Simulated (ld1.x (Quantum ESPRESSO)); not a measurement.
Building the TM semilocal potential for Se (PBE, scalar-relativistic).

```json
{
  "Element": "Se",
  "Generator": "ld1.x (Quantum ESPRESSO) 7.5",
  "Type": "norm-conserving Troullier–Martins (semilocal form)",
  "Functional": "PBE",
  "Relativity": "scalar-relativistic",
  "Frozen core": "[Ar]",
  "Valence charge": "16",
  "Reference configuration": "3d10 4s2 4p4",
  "Partial waves": "4s (bound): rc 1.10 bohr; 3d (bound): rc 0.60 bohr; 4p (bound): rc 1.90 bohr",
  "Local potential": "the p channel",
  "Core correction": "a·sin(br)/r model core, default radius (core density twice the valence density)"
}
```

All-electron outer shells of the reference configuration (PBE, scalar-relativistic, ld1.x):

```
shell  level (eV)  outermost node (bohr)  outermost maximum (bohr)
   3s     -213.51                   0.24                      0.50
   3p     -152.98                   0.21                      0.50
   3d      -53.12                      –                      0.45
   4s      -17.29                   0.70                      1.51
   4p       -6.51                   0.74                      1.82
```

**Question.** Does the generator finish with these settings?

**Answer.** Yes, a potential is produced and its reference levels are reproduced.

**Question.** Tests: 3d10 4s2 4p3; 3d10 4s2 4p2; 3d10 4s2 4p1; 3d10 4s1 4p4; 3d10 4s2 4p0; 3d10 4s0 4p6; 3d10 4s2 4p4.3. Which has the largest error in its energy relative to the reference configuration, and how large is it?

**Answer.** 3d10 4s2 4p0, with +36 meV (all-electron minus pseudo) on +104.25 eV.

A Bessel basis up to 400 Ry misses an occupied level by 0.06 Ry, so cutoffs and ghosts were not judged.

Time and hardware: the run behind this needed 3.2 s of wall time on one thread (processor not recorded).
